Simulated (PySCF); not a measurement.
# [Lu(ox)]+ at several levels of theory

Computed with PySCF 2.14.0 (density fitting, no spin-orbit coupling) at the geometry relaxed with PBE0:

```xyz
7
[Lu(ox)]+ (singlet in the valence; each metal's 4f electrons, 14 of them, lie in its core potential, out of spins and levels)
Lu    0.0000    0.0000   -0.6710
O     1.2494    0.0000    0.8234
O    -1.2494    0.0000    0.8234
C     0.7849    0.0000    2.1207
C    -0.7849    0.0000    2.1207
O     1.4544    0.0000    3.0863
O    -1.4544    0.0000    3.0863
```

```json
{"level": "PBE0", "basis": "Lu lcecp-1-SVP with ECP60, O def2-SVP, C def2-SVP", "state": "singlet", "HOMO (eV)": "-12.25", "gap (eV)": "3.76", "charge on Lu1 (e)": "1.47", "population of f-type functions on Lu1 (polarisation alone where 4f lies in the core)": "0.07", "dipole about the centre of mass (D)": "10.72", "largest force component (eV/Å)": "0.00"}
{"level": "PBE", "basis": "the same", "state": "singlet", "HOMO (eV)": "-10.86", "gap (eV)": "1.71", "charge on Lu1 (e)": "1.31", "population of f-type functions on Lu1 (polarisation alone where 4f lies in the core)": "0.06", "dipole about the centre of mass (D)": "9.38", "largest force component (eV/Å)": "1.17"}
{"level": "PBE0", "basis": "Lu lcecp-1-TZVP with ECP60, O def2-TZVP, C def2-TZVP", "state": "singlet", "HOMO (eV)": "-12.22", "gap (eV)": "3.75", "charge on Lu1 (e)": "1.70", "population of f-type functions on Lu1 (polarisation alone where 4f lies in the core)": "0.06", "dipole about the centre of mass (D)": "11.08", "largest force component (eV/Å)": "0.38"}
```

In the lcecp rows the 4f levels are missing from HOMO and gap, and the state counts the valence alone.

Charges are Mulliken's, which hang on the basis. The relaxation used the grid (50, 194), these runs (75, 302) or, all-electron (x2c bases, spin-free X2C Hamiltonian), (99, 590).

What does M06-L with Lu lcecp-1-SVP with ECP60, O def2-SVP, C def2-SVP give here?

state singlet, HOMO (eV) -10.97, gap (eV) 2.79, charge on Lu1 (e) 1.55, population of f-type functions on Lu1 (polarisation alone where 4f lies in the core) 0.06, dipole about the centre of mass (D) 10.78, largest force component (eV/Å) 0.68. Time: 16 s on 2 threads of Arm Neoverse V2, on a shared host, from an already converged density.

In the first row's basis the gap widens with exact exchange: 1.7 to 2.8 eV for PBE, M06-L (none); 3.8 eV for PBE0 (a fixed share).

An lcecp potential fixes the number of 4f electrons, so in runs with it no electron can move into or out of that shell.
